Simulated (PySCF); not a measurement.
F$_{3}$Sc, triplet, geometry from GFN2-xTB of the parent state (such geometries of metal compounds can be far from the true shape) (an excited state: the ground state of ScF$_{3}$ is a closed-shell singlet).

Input for PySCF:
```python
from pyscf import gto, scf, dft

mol = gto.Mole()
mol.atom = '''
    Sc   -0.00000000   -0.00000000    0.00000000
    F    -1.55788298   -0.96553266    0.06591834
    F    -0.00103869    1.69583093   -0.69839409
    F     1.55892167   -0.73029827    0.63247575
'''
mol.basis = 'sto-3g'
mol.spin = 2
mol.verbose = 4
mol.build()

mf = dft.ROKS(mol)
mf.xc = 'b3lyp'
mf.kernel()
```

Q: What does this run give for the nuclear repulsion energy, dipole moment, total energy, number of basis functions?

A: 
| Quantity | Value |
|---|---|
| nuclear repulsion energy | 204.0800 Eh |
| dipole moment | 0.00 D |
| total energy | -1048.2670 Eh |
| number of basis functions | 33 |

These values belong to the triplet on which the SCF converged, which isn't shown to be the lowest triplet.
